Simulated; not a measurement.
Computed order of ionisation of meitnerium. At each step one electron was removed from each of the four highest sub-shells of the ion before, moves of one valence electron (up to charge 6) and the configuration listed by NIST were tried, and the lowest configuration was kept. Code: a radial shooting solver on a logarithmic mesh with Libxc functionals. Model: Dirac Kohn-Sham, PBE, spin-unpolarised, spherical densities, finite nucleus; Fermi nuclear charge, rms radius of each element as measured or else 0.836 A^(1/3) + 0.57 fm. Sub-shells are occupied by j as written (lower j first in brackets).

[
 {"species": "Mt28+", "lowest configuration found": "[Xe] 4f14 5d10 5f(5/2: 2, 7/2: 0) 6s1", "NIST configuration": "-", "margin to the next tried (eV)": "4.074", "IE (eV)": "734.41", "NIST IE (eV)": "-", "kind": ""},
 {"species": "Mt29+", "lowest configuration found": "[Xe] 4f14 5d10 5f(5/2: 2, 7/2: 0)", "NIST configuration": "-", "margin to the next tried (eV)": "7.482", "IE (eV)": "772.93", "NIST IE (eV)": "-", "kind": ""},
 {"species": "Mt30+", "lowest configuration found": "[Xe] 4f14 5d10 5f(5/2: 1, 7/2: 0)", "NIST configuration": "-", "margin to the next tried (eV)": "186.51", "IE (eV)": "809.86", "NIST IE (eV)": "-", "kind": ""},
 {"species": "Mt31+", "lowest configuration found": "[Xe] 4f14 5d10", "NIST configuration": "same", "margin to the next tried (eV)": "187.34", "IE (eV)": "1035.4", "NIST IE (eV)": "1035", "kind": "theory"},
 {"species": "Mt32+", "lowest configuration found": "[Xe] 4f14 5d(3/2: 4, 5/2: 5)", "NIST configuration": "same", "margin to the next tried (eV)": "32.236", "IE (eV)": "1074.9", "NIST IE (eV)": "1072", "kind": "theory"},
 {"species": "Mt33+", "lowest configuration found": "[Xe] 4f14 5d(3/2: 4, 5/2: 4)", "NIST configuration": "same", "margin to the next tried (eV)": "32.779", "IE (eV)": "1114.8", "NIST IE (eV)": "1112", "kind": "theory"},
 {"species": "Mt34+", "lowest configuration found": "[Xe] 4f14 5d(3/2: 4, 5/2: 3)", "NIST configuration": "same", "margin to the next tried (eV)": "33.327", "IE (eV)": "1155.0", "NIST IE (eV)": "1154", "kind": "theory"},
 {"species": "Mt35+", "lowest configuration found": "[Xe] 4f14 5d(3/2: 4, 5/2: 2)", "NIST configuration": "same", "margin to the next tried (eV)": "33.880", "IE (eV)": "1195.6", "NIST IE (eV)": "1195", "kind": "theory"},
 {"species": "Mt36+", "lowest configuration found": "[Xe] 4f14 5d(3/2: 4, 5/2: 1)", "NIST configuration": "same", "margin to the next tried (eV)": "34.438", "IE (eV)": "1236.5", "NIST IE (eV)": "1234", "kind": "theory"},
 {"species": "Mt37+", "lowest configuration found": "[Xe] 4f14 5d(3/2: 4, 5/2: 0)", "NIST configuration": "same", "margin to the next tried (eV)": "35.002", "IE (eV)": "1313.2", "NIST IE (eV)": "1311", "kind": "theory"},
 {"species": "Mt38+", "lowest configuration found": "[Xe] 4f14 5d(3/2: 3, 5/2: 0)", "NIST configuration": "same", "margin to the next tried (eV)": "156.33", "IE (eV)": "1355.9", "NIST IE (eV)": "1352", "kind": "theory"},
 {"species": "Mt39+", "lowest configuration found": "[Xe] 4f14 5d(3/2: 2, 5/2: 0)", "NIST configuration": "same", "margin to the next tried (eV)": "156.77", "IE (eV)": "1398.9", "NIST IE (eV)": "1397", "kind": "theory"}
]

Reference values: NIST Atomic Spectra Database (exp. = measured, semi-emp. = semi-empirical, theory = theoretical value adopted there). Spin polarisation and multiplet splitting are left out, so open shells lie too high by an amount that depends on their filling.

Beside tabulated values, note that spin-unpolarised runs miss the spin-polarisation part of the exchange energy of open shells.

Run times: 13 timed runs behind this took 0.15 to 0.22 s of wall time each (median 0.17 s), on one thread (processor not recorded).
